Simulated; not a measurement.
Relaxation path of C3H3Al (drawn as C#C[CH2][Al]; pre-relaxed with PBE/def2-TZVP). Calculation: frozen-core MP2/def2-TZVP, restricted as run.

SMILES: [CH]1=[C]2[CH2][Al]12
```xyz
7

C      0.4727    -0.2577     0.2043
C     -0.8694    -0.5576     0.3575
Al    -0.5902     1.2692    -0.9288
C      1.2767     0.5766    -0.3529
H     -1.3511    -0.3527     1.3180
H     -1.2841    -1.4164    -0.1783
H      2.3454     0.7386    -0.4198
```
Charge 0, spin multiplicity 1.

Energy above the end point at the optimiser's evaluations (trial steps that it rejected included):

```tsv
evaluation	kcal/mol
1	0.26
2	0.12
3	0.03
4	0.33
5	0.01
6	0.00
7	0.00
8	0.00
9	0.00
```

Distances along the way (Å):

```
evaluation  C1–Al3  Al3–C4
----------  ------  ------
1             2.18    2.07
2             2.17    2.08
4             2.17    2.08
5             2.17    2.09
7             2.17    2.08
9             2.17    2.08
```

Outcome: it keeps the bonding that the shown geometry already has, SMILES [CH]1=[C]2[CH2][Al]12, which is not the intended one (C#C[CH2][Al]); minimum (Cs). The multiplicity was held at 1; other spin states were not compared, and one may lie lower.
